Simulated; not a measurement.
Nd(CH2SiH3)3 (C3H15NdSi3). Total charge 0; quartet. Geometry r2SCAN-D4/def2-SVP; atoms count from 1.

```xyz
22

Nd   -0.042   -0.306    0.207
C    -2.037    1.140    0.157
Si   -2.950    0.103    1.362
H    -1.843    2.167    0.517
H    -2.502    1.183   -0.844
H    -1.953   -1.061    1.670
H    -3.183    0.677    2.722
H    -4.162   -0.639    0.898
C     1.815    0.802    1.320
Si    2.514    2.294    0.467
H     1.431    1.087    2.323
H     2.613    0.046    1.476
H     3.084    1.908   -0.868
H     1.422    3.291    0.196
H     3.597    3.046    1.189
C     0.440   -1.110   -2.072
Si    0.254   -2.873   -1.608
H    -0.385   -0.735   -2.707
H     1.407   -0.863   -2.542
H     1.528   -3.646   -1.496
H    -0.238   -2.795   -0.128
H    -0.806   -3.717   -2.238
```

In the def2 sets Nd takes a core potential; there is no spin–orbit coupling. With an open 4f shell the SCF may have ended on a state above the lowest. No other spin state of charge 0 was run.

Problem. Estimate the Mulliken populations from the PBE0/def2-TZVP orbitals of the program.

Solution. 
```tsv
atom	charge (e)	spin (α − β)	d electrons
Nd1	1.29	3.09	11.25
C2	-0.75	-0.03	–
Si3	0.14	0.00	–
H4	0.16	0.00	–
H5	0.16	0.00	–
H6	-0.07	0.00	–
H7	-0.01	0.00	–
H8	-0.01	0.00	–
C9	-0.79	-0.03	–
Si10	0.14	0.00	–
H11	0.14	0.00	–
H12	0.14	0.00	–
H13	-0.04	0.00	–
H14	-0.04	0.00	–
H15	-0.04	0.00	–
C16	-0.75	-0.03	–
Si17	0.13	0.00	–
H18	0.16	0.00	–
H19	0.16	0.00	–
H20	-0.01	0.00	–
H21	-0.07	0.00	–
H22	-0.01	0.00	–
```
Mulliken values and Mayer orders depend strongly on the basis.

Problem. Where does the spin sit?

Solution. Summed by element: Nd 3.09, C -0.08, Si 0.00, H 0.00, of 3 unpaired in all. Largest on single atoms: Nd1 3.09, C16 -0.03, C9 -0.03.

Problem. And the Mayer bond orders between bonded heavy atoms (over 0.3)?

Solution. Nd1–C2 0.62 (2.46 Å); Nd1–C9 0.69 (2.43 Å); Nd1–C16 0.61 (2.46 Å); C2–Si3 1.15 (1.83 Å); C9–Si10 1.07 (1.86 Å); C16–Si17 1.15 (1.83 Å).
